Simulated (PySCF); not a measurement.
Geometries of 2 isomers of CH7FSSi2, from PySCF, PBE0-D3(BJ)/def2-SVP geometry optimisation, gas phase. One conformer each, no zero-point energy, no frequencies.

Question: Which is lower in electronic energy at this level?
A.
```xyz
12
angstrom
C      1.661    0.952    0.781
Si    -0.069    0.213    0.814
Si    -0.556   -0.942   -1.158
F     -0.247    0.090   -2.389
S     -2.587   -1.597   -1.179
H      1.768    1.621   -0.086
H      2.425    0.164    0.705
H      1.855    1.532    1.696
H     -1.106    1.289    0.929
H     -0.250   -0.722    1.969
H      0.231   -2.181   -1.414
H     -3.084   -0.446   -0.676
```
B.
```xyz
12
angstrom
F      2.609   -1.397    1.089
Si     2.314   -0.290   -0.067
S      1.029    1.224    0.671
C     -0.485    0.234    1.006
Si    -1.615    0.150   -0.510
H      3.579    0.397   -0.433
H      1.711   -1.048   -1.194
H     -1.000    0.750    1.831
H     -0.212   -0.762    1.388
H     -1.990    1.536   -0.915
H     -0.902   -0.520   -1.637
H     -2.851   -0.626   -0.181
```

Answer: A. That is `C[SiH2][Si@H](F)S`, 16.0 kcal/mol below the other.

| SMILES | atoms numbered as above | E (Eh) | relative (kcal/mol) | relative (kJ/mol) | dipole (D) |
| --- | --- | --- | --- | --- | --- |
| C[SiH2][Si@H](F)S | [CH3:1][SiH2:2][Si@H:3]([F:4])[SH:5] | -1118.49522 | 0.0 | 0.0 | 2.10 |
| F[SiH2]SC[SiH3] | [F:1][SiH2:2][S:3][CH2:4][SiH3:5] | -1118.46967 | 16.0 | 67.1 | 1.01 |

As drawn, the lower has an S–H bond and an Si–Si bond, which the higher lacks.

Time and hardware: of two timed runs behind this (PBE0-D3(BJ)/def2-SVP geometry optimisation; inputs of 12 atoms), the shorter took 41 s of wall time and the longer 96 s, on one thread of Arm Neoverse N1 or Arm Neoverse V1. The hosts were shared, so the times are rough.
